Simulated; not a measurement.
Values are calculated unless marked as measured or tabulated.
Fm4+, 96 electrons, occupied as [Rn] 5f10. Code: a radial shooting solver on a logarithmic mesh with Libxc functionals. Model: Dirac Kohn-Sham, PBEsol, spin-unpolarised, spherical densities, point nucleus; open shells are shared between the two j in proportion to 2j + 1.

X-ray form factor f0, the Fourier transform of the density (f0(0) = 96):

| sin(theta)/lambda (1/angstrom) | f0 (electrons) |
|---|---|
| 0.05 | 95.190 |
| 0.1 | 92.879 |
| 0.15 | 89.381 |
| 0.2 | 85.119 |
| 0.25 | 80.509 |
| 0.3 | 75.893 |
| 0.4 | 67.433 |
| 0.5 | 60.418 |
| 0.6 | 54.687 |
| 0.8 | 45.853 |
| 1 | 39.278 |
| 1.25 | 32.996 |
| 1.5 | 27.970 |
| 2 | 20.404 |

Timing: the calculation behind this needed 0.18 s on one thread (processor not recorded).
